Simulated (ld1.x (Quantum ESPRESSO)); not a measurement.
PBE PAW dataset for protactinium (Pa), scalar-relativistic all-electron reference.

```
Element                 : Pa (Z = 91)
Generator               : ld1.x (Quantum ESPRESSO) 7.5
Type                    : PAW
Functional              : PBE
Relativity              : scalar-relativistic
Frozen core             : [Xe] 4f14 5d10 6s2
Valence charge          : 11
Reference configuration : 5f1 6p6 6d2 7s2 7p0
Partial waves           : 7s (bound): rcut 2.55, rcutus 3.10 bohr; 7s channel at 4.15 Ry: rcut 2.55, rcutus 3.10 bohr; 6p (bound): rcut 2.35, rcutus 3.00 bohr; 7p (bound, empty): rcut 2.35, rcutus 3.00 bohr; 6d (bound): rcut 2.90, rcutus 3.65 bohr; 6d channel at 3.75 Ry: rcut 2.90, rcutus 3.65 bohr; 5f (bound): rcut 1.65, rcutus 2.10 bohr; 5f channel at 0.05 Ry: rcut 1.65, rcutus 2.10 bohr
Local potential         : all-electron potential smoothed inside 3.50 bohr (lloc = -2)
Core correction         : Bessel-smoothed model core inside 1.15 bohr
Augmentation charge     : BESSEL, radius 1.80 bohr
```

All-electron outer shells of the reference configuration (PBE, scalar-relativistic, ld1.x):

| shell | level (eV) | outermost node (bohr) | outermost maximum (bohr) |
| --- | --- | --- | --- |
| 5d | -97.22 | 0.43 | 0.81 |
| 6s | -48.33 | 0.80 | 1.37 |
| 6p | -24.38 | 0.90 | 1.63 |
| 5f | -5.13 | 0.45 | 1.09 |
| 7s | -4.50 | 1.77 | 3.45 |
| 6d | -3.11 | 1.09 | 2.34 |
| 7p | -1.23 | 2.22 | 4.84 |

Is a potential produced?

No. ld1.x (Quantum ESPRESSO) 7.5 stopped with "run_pseudo: Errors in PS-KS equation": the pseudo-atom solver did not find the valence states with the expected number of nodes, which is the usual sign of a ghost state. Before that it printed "Warning: n=1, l=0 expected 0 nodes, found 1".

Time and hardware: the run behind this lasted 1.6 s of wall time on one thread (processor not recorded).
